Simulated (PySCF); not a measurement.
Order these species by their calculated properties.

All species are isolated and taken at one optimised geometry, non-relativistic unless stated. Electronic properties by PySCF.

Dipoles, sizes and rotational constants follow the conformer. The torsions of the flexible species, by atom-mapped SMILES:
- `[CH3:1]/[C:2]([F:3])=[P:4]\[CH2:5][C:6]([CH3:7])([CH3:8])[CH3:9]`: C2–P4–C5–C6 180°, P4–C5–C6–C7 60°
- `[CH3:1][O:2][c:3]1[p:4][cH:5][n:6][cH:7][c:8]1[CH3:9]`: C1–O2–C3–P4 0°
- `[CH3:1][C:2](=[O:3])[c:4]1[p:5][cH:6][cH:7][n:8]1[CH3:9]`: C1–C2–C4–P5 0°
- `[CH3:1]/[CH:2]=[CH:3]/[CH:4]=[C:5](\[F:6])[S:7](=[O:8])(=[O:9])[OH:10]`: C2–C3–C4–C5 180°, C4–C5–S7–O8 -134°, H–O10–S7–C5 103°
- `[CH2:1]=[CH:2][CH2:3][N:4]([SiH3:5])[C:6]1=[CH:7][CH2:8]1`: C1–C2–C3–N4 114°, C2–C3–N4–Si5 86°, C3–N4–C6–C7 -7°
- `[CH2+:1][c:2]1[cH:3][cH:4][cH:5][c:6]([O:7][CH:8]([F:9])[F:10])[cH:11]1`: C5–C6–O7–C8 0°, C6–O7–C8–F9 55°
- `[CH3:1][S:2](=[O:3])(=[O:4])[CH2:5][CH2:6][O-:7]`: C1–S2–C5–C6 -42°, S2–C5–C6–O7 71°

The conformers of `Fc1ccc2c(c1)[C@@H]1C=C[C@H]2C1` and `CS[SiH]1OCCO1` aren't listed.

Question: Rank by HOMO energy, lowest first (PBE0/pcSseg-1 at GFN2-xTB geometries).
A. `p1cncc(C)c1OC`
B. `C/C(F)=P\CC(C)(C)C`
C. `C/C=C/C=C(\F)S(=O)(=O)O`
D. `CC(=O)c1pccn1C`

Answer: C (-7.26 eV), A (-6.96 eV), D (-6.82 eV), B (-6.68 eV).

Give the two extremes of that set in hartree.

`C/C=C/C=C(\F)S(=O)(=O)O`: -0.267 Eh; `C/C(F)=P\CC(C)(C)C`: -0.246 Eh.

Question: Rank by dipole moment, lowest first (PBE0/pcSseg-1 at GFN2-xTB geometries).
A. `C=CCN([SiH3])C1=CC1`
B. `C/C(F)=P\CC(C)(C)C`
C. `C/C=C/C=C(\F)S(=O)(=O)O`
D. `n1(C)c(C(C)=O)pcc1`

Answer: A (1.50 D), D (2.42 D), B (2.87 D), C (4.11 D).

Question: Rank by HOMO–LUMO gap, lowest first (PBE0/pcSseg-1 at GFN2-xTB geometries).
A. `c1n(C)c(pc1)C(=O)C`
B. `[CH2+]c1cccc(OC(F)F)c1`
C. `CS[SiH]1OCCO1`
D. `C/C=C/C=C(\F)S(=O)(=O)O`
E. `C=CCN([SiH3])C1=CC1`
F. `C/C(F)=P\CC(C)(C)C`
G. `Fc1cc2c(cc1)[C@@H]1C[C@H]2C=C1`

Answer: B (3.11 eV), A (5.06 eV), F (5.47 eV), D (5.60 eV), E (5.79 eV), G (5.93 eV), C (7.28 eV).

By how much do the two ends of that ranking differ?

By 4.17 eV, between `CS[SiH]1OCCO1` and `[CH2+]c1cccc(OC(F)F)c1`.

Question: Rank by smallest rotational constant, highest first (GFN2-xTB).
A. `[CH2+]c1cccc(OC(F)F)c1`
B. `CS(=O)(=O)CC[O-]`
C. `C(C)(=O)c1pccn1C`
D. `C/C(F)=P\CC(C)(C)C`
E. `[SiH3]c1c[p-]cp1`
F. `C=CCN(C1CC=1)[SiH3]`

Answer: B (1.557 GHz), E (1.019 GHz), F (0.936 GHz), C (0.861 GHz), D (0.605 GHz), A (0.513 GHz).

Give the two extremes of that set in cm⁻¹.

`[CH2+]c1cccc(OC(F)F)c1`: 0.0171 cm⁻¹; `CS(=O)(=O)CC[O-]`: 0.0519 cm⁻¹.

Time and hardware: 10 timed runs behind this (PBE0/pcSseg-1 NMR shielding; inputs of 11 to 23 atoms) took 15 s to 2.4 min of wall time each (median 43 s), on one thread of various Arm Neoverse and Intel Xeon processors (where recorded). Some hosts were shared with other jobs, which can slow a run.
